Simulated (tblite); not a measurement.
Parent: `[CH2:1]=[CH:2][C@H:3]([O:4][CH2:5][F:6])[CH:7]([F:8])[F:9]` with C1–C2–C3–O4 -133°, C2–C3–O4–C5 69°, C3–O4–C5–F6 -73°, C2–C3–C7–F8 -79°, C5H7F3O.

Structures optimised with GFN2-xTB, isolated species. One conformer each, not checked by frequencies here.

```json
{"coordinate of the parent": "C1=C2", "value": "1.318 Å"}
{"coordinate of the parent": "C2–C3", "value": "1.503 Å"}
{"coordinate of the parent": "C3–O4", "value": "1.427 Å"}
{"coordinate of the parent": "O4–C5", "value": "1.367 Å"}
{"coordinate of the parent": "C5–F6", "value": "1.374 Å"}
{"coordinate of the parent": "C3–C7", "value": "1.538 Å"}
{"coordinate of the parent": "C7–F8", "value": "1.354 Å"}
{"coordinate of the parent": "C7–F9", "value": "1.347 Å"}
{"coordinate of the parent": "C1–C2–C3", "value": "123.3°"}
{"coordinate of the parent": "C2–C3–O4", "value": "113.2°"}
{"coordinate of the parent": "C2–C3–C7", "value": "111.0°"}
{"coordinate of the parent": "O4–C3–C7", "value": "105.5°"}
{"coordinate of the parent": "C3–O4–C5", "value": "115.3°"}
{"coordinate of the parent": "O4–C5–F6", "value": "112.1°"}
{"coordinate of the parent": "C3–C7–F8", "value": "109.9°"}
{"coordinate of the parent": "C3–C7–F9", "value": "112.2°"}
{"coordinate of the parent": "F8–C7–F9", "value": "106.4°"}
```

**Question.** How does the shared frame change in `[CH3:1][CH2:2][C@@H:3]([O:4][CH2:5][F:6])[CH:7]([F:8])[F:9]` with C1–C2–C3–O4 69°, C2–C3–O4–C5 -143°, C3–O4–C5–F6 70°, C2–C3–C7–F8 58°, C5H9F3O? Atoms pair as C1 = C1, C2 = C2, C3 = C3, O4 = O4, C5 = C5, F6 = F6, C7 = C7, F8 = F8, F9 = F9 (parent first).

**Answer.** 
```tsv
parent	relative	value in the relative	change
C1=C2	C1–C2	1.523 Å	+0.205
C2–C3	C2–C3	1.530 Å	+0.027
C3–O4	C3–O4	1.426 Å	-0.001
O4–C5	O4–C5	1.370 Å	+0.003
C5–F6	C5–F6	1.377 Å	+0.003
C3–C7	C3–C7	1.536 Å	-0.002
C7–F8	C7–F8	1.352 Å	-0.002
C7–F9	C7–F9	1.357 Å	+0.010
C1–C2–C3	C1–C2–C3	111.1°	-12.2
C2–C3–O4	C2–C3–O4	108.7°	-4.5
C2–C3–C7	C2–C3–C7	110.6°	-0.4
O4–C3–C7	O4–C3–C7	108.3°	+2.8
C3–O4–C5	C3–O4–C5	116.3°	+1.0
O4–C5–F6	O4–C5–F6	110.7°	-1.4
C3–C7–F8	C3–C7–F8	111.0°	+1.1
C3–C7–F9	C3–C7–F9	110.8°	-1.4
F8–C7–F9	F8–C7–F9	106.0°	-0.4
```

Of the parent's bonds, C1–C2 changes most (+0.205 Å). Point group C1 → C1.

**Question.** How does the shared frame change in `[CH2:1]=[CH:2][C@@H:3]([O:4][SiH2:5][F:6])[CH:7]([F:8])[F:9]` with C1–C2–C3–O4 -6°, C2–C3–O4–Si5 151°, C3–O4–Si5–F6 178°, C2–C3–C7–F8 174°, C4H7F3OSi? Atoms pair as C1 = C1, C2 = C2, C3 = C3, O4 = O4, C7 = C7, F8 = F9, F9 = F8 (parent first).

**Answer.** 
```
  parent  relative  value in the relative  change
   C1=C2     C1=C2                1.318 Å   0.000
   C2–C3     C2–C3                1.510 Å  +0.007
   C3–O4     C3–O4                1.379 Å  -0.048
   C3–C7     C3–C7                1.537 Å  -0.001
   C7–F8     C7–F9                1.349 Å  -0.005
   C7–F9     C7–F8                1.356 Å  +0.009
C1–C2–C3  C1–C2–C3                 123.5°    +0.2
C2–C3–O4  C2–C3–O4                 111.4°    -1.8
C2–C3–C7  C2–C3–C7                 108.5°    -2.5
O4–C3–C7  O4–C3–C7                 112.5°    +7.0
C3–C7–F8  C3–C7–F9                 111.4°    +1.5
C3–C7–F9  C3–C7–F8                 110.6°    -1.6
F8–C7–F9  F9–C7–F8                 106.3°    -0.1
```

Of the parent's bonds, C3–O4 changes most (-0.048 Å). Bonds of the relative outside the shared frame: O4–Si5 1.617, Si5–F6 1.600 Å. Point group C1 → C1.

**Question.** How does the shared frame change in `[CH2:1]=[CH:2][C@H:3]([CH2:4][F:5])[O:6][CH2:7][F:8]` with C1–C2–C3–C4 -100°, C2–C3–C4–F5 66°, C2–C3–O6–C7 -155°, C3–O6–C7–F8 -75°, C5H8F2O? Atoms pair as C1 = C1, C2 = C2, C3 = C3, O4 = O6, C5 = C7, F6 = F8, C7 = C4, F8 = F5 (parent first).

**Answer.** 
```csv
parent,relative,value in the relative,change
C1=C2,C1=C2,1.318 Å,0.000
C2–C3,C2–C3,1.502 Å,-0.001
C3–O4,C3–O6,1.428 Å,+0.001
O4–C5,O6–C7,1.360 Å,-0.007
C5–F6,C7–F8,1.382 Å,+0.008
C3–C7,C3–C4,1.541 Å,+0.003
C7–F8,C4–F5,1.370 Å,+0.016
C1–C2–C3,C1–C2–C3,123.9°,+0.6
C2–C3–O4,C2–C3–O6,107.7°,-5.5
C2–C3–C7,C2–C3–C4,110.0°,-1.0
O4–C3–C7,O6–C3–C4,110.3°,+4.8
C3–O4–C5,C3–O6–C7,116.8°,+1.5
O4–C5–F6,O6–C7–F8,112.2°,+0.1
C3–C7–F8,C3–C4–F5,109.4°,-0.5
```

Of the parent's bonds, C7–F8 changes most (+0.016 Å). Point group C1 → C1.

**Question.** How does the shared frame change in `[CH2:1]=[CH:2][C@@H:3]([O:4][CH2:5][F:6])[SiH:7]([F:8])[F:9]` with C1–C2–C3–O4 148°, C2–C3–O4–C5 -148°, C3–O4–C5–F6 -69°, C2–C3–Si7–F8 -41°, C4H7F3OSi? Atoms pair as C1 = C1, C2 = C2, C3 = C3, O4 = O4, C5 = C5, F6 = F6 (parent first).

**Answer.** 
| parent | relative | value in the relative | change |
| --- | --- | --- | --- |
| C1=C2 | C1=C2 | 1.320 Å | +0.002 |
| C2–C3 | C2–C3 | 1.498 Å | -0.005 |
| C3–O4 | C3–O4 | 1.445 Å | +0.018 |
| O4–C5 | O4–C5 | 1.351 Å | -0.016 |
| C5–F6 | C5–F6 | 1.387 Å | +0.013 |
| C1–C2–C3 | C1–C2–C3 | 124.2° | +0.9 |
| C2–C3–O4 | C2–C3–O4 | 108.2° | -5.0 |
| C3–O4–C5 | C3–O4–C5 | 115.4° | +0.1 |
| O4–C5–F6 | O4–C5–F6 | 111.8° | -0.3 |

Of the parent's bonds, C3–O4 changes most (+0.018 Å). Bonds of the relative outside the shared frame: C3–Si7 1.919, Si7–F8 1.596, Si7–F9 1.601 Å. Point group C1 → C1.

These are computed values.

Run times: 5 timed runs behind this (GFN2-xTB geometry optimisation; inputs of 16 to 18 atoms) needed 0.66 to 2 s of wall time each (median 1.2 s), on one thread of Arm Neoverse N1 or Intel Xeon 6975P-C. The hosts were shared with other jobs, which can slow a run.
